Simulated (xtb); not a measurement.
C3H9N, triplet, at the geometry of the source list (a higher spin typed on purpose: for a closed-shell molecule this is an excited state).

xtb was given this input:
```
$ xtb mol.xyz --gfn 2 --uhf 2 --json

# file mol.xyz
13

C     -0.61420000     1.11590000     0.56410000
C     -0.09010000     0.02020000    -0.36040000
C      1.35060000    -0.34120000    -0.00900000
N     -0.92020000    -1.16670000    -0.18850000
H      0.00310000     2.00670000     0.48570000
H     -0.60020000     0.76100000     1.59070000
H     -1.63700000     1.37810000     0.30330000
H     -0.11220000     0.39990000    -1.40170000
H      1.72360000    -1.11430000    -0.67700000
H      1.39180000    -0.71630000     1.00970000
H      1.99300000     0.53090000    -0.09460000
H     -0.60270000    -1.91270000    -0.79820000
H     -1.88540000    -0.96140000    -0.42410000
```

Problem. What does this run give for the total energy, dipole moment, partial charges in atom order?

Solution. 
| Quantity | Result |
|---|---|
| total energy | -13.4931 Eh |
| dipole moment | 1.00 D |
| partial charges in atom order | C1 -0.10, C2 0.00, C3 -0.10, N4 -0.27, H5 0.01, H6 0.05, H7 0.04, H8 0.11, H9 0.04, H10 0.05, H11 0.01, H12 0.08, H13 0.08 |
